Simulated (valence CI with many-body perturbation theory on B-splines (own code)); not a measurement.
Md⁸⁷⁺: what each term of the Hamiltonian does

Calculated by configuration interaction combined with many-body perturbation theory (CI+MBPT): four valence electrons over a frozen Dirac-Fock core [Ne], a basis of 11 s, 11 p, 9 d, 7 f, 5 g, 2 h, 1 i functions for each j, with the one-electron correlation potential Σ1 (screened to all orders), the two-electron term Σ2, the three-electron term Σ3, Breit, model QED; selected single and double excitations, second order for the rest (own B-spline code, finite nucleus).

No measured spectrum was set against this ion. As an estimate, large intervals hold to a few tenths of a per cent, small ones and those within an open d or f shell to about a per cent.

Each rung adds one term. CI alone is the Dirac-Coulomb CI over the frozen core; QED comes last and gives the full result, which names the levels. Energies are above (3s^2 3p1/2^2) J=0 on the same rung, in eV.

Levels are named by their leading jj configuration (3d3/2^4 stands for four electrons in 3d with j = 3/2), which in mixed levels can hold well under half, so a name can repeat and another be missing. Letters in brackets count levels of one name in rising energy.

```tsv
Level	CI alone
(3s^2 3p1/2 3p3/2) J=1	1696.9
(3s^2 3p1/2 3p3/2) J=2	1710.6
(3s 3p1/2^2 3p3/2) J=2	1986.8
(3s 3p1/2^2 3p3/2) J=1	2019.0
(3s^2 3p1/2 3d3/2) J=2	2030.7
(3s^2 3p1/2 3d3/2) J=1	2108.5
(3s 3p1/2^2 3d3/2) J=1	2325.0
(3s 3p1/2^2 3d3/2) J=2	2338.1
(3s^2 3p1/2 3d5/2) J=2	2405.7
(3s^2 3p1/2 3d5/2) J=3	2411.8
(3s 3p1/2^2 3d5/2) J=3	2696.7
(3s 3p1/2^2 3d5/2) J=2	2717.9
(3s^2 3p3/2^2) J=2	3419.3
(3s^2 3p3/2^2) J=0	3447.8
(3s 3p1/2 3p3/2^2) J=2 [a]	3664.1
(3s 3p1/2 3p3/2^2) J=3	3696.9
```

Question: What do these energies become with core correlation, Breit and QED?

Answer: (3s^2 3p1/2 3p3/2) J=1 1678.7 (-18.21); (3s^2 3p1/2 3p3/2) J=2 1690.9 (-19.69); (3s 3p1/2^2 3p3/2) J=2 1967.0 (-19.79); (3s 3p1/2^2 3p3/2) J=1 1998.8 (-20.13); (3s^2 3p1/2 3d3/2) J=2 2005.6 (-25.15); (3s^2 3p1/2 3d3/2) J=1 2085.1 (-23.38); (3s 3p1/2^2 3d3/2) J=1 2301.4 (-23.62); (3s 3p1/2^2 3d3/2) J=2 2313.3 (-24.83); (3s^2 3p1/2 3d5/2) J=2 2376.2 (-29.54); (3s^2 3p1/2 3d5/2) J=3 2380.1 (-31.74); (3s 3p1/2^2 3d5/2) J=3 2665.3 (-31.41); (3s 3p1/2^2 3d5/2) J=2 2687.4 (-30.47); (3s^2 3p3/2^2) J=2 3382.8 (-36.53); (3s^2 3p3/2^2) J=0 3412.9 (-34.95); (3s 3p1/2 3p3/2^2) J=2 [a] 3627.1 (-37.03); (3s 3p1/2 3p3/2^2) J=3 3656.9 (-39.99).

Question: How does the ionisation energy move along the ladder, and which term matters most?

Answer: CI alone 14602, + Σ1 14603, + Σ2 14604, + Σ3 14603, + Breit 14569, + QED 14566 eV. The largest step is Breit, -35 eV. NIST lists 14560 ± 250 eV (theoretical).

Timing: the calculation behind this took 3.5 min on one thread of Arm Neoverse V1. The host was shared with other jobs, which can slow a run.
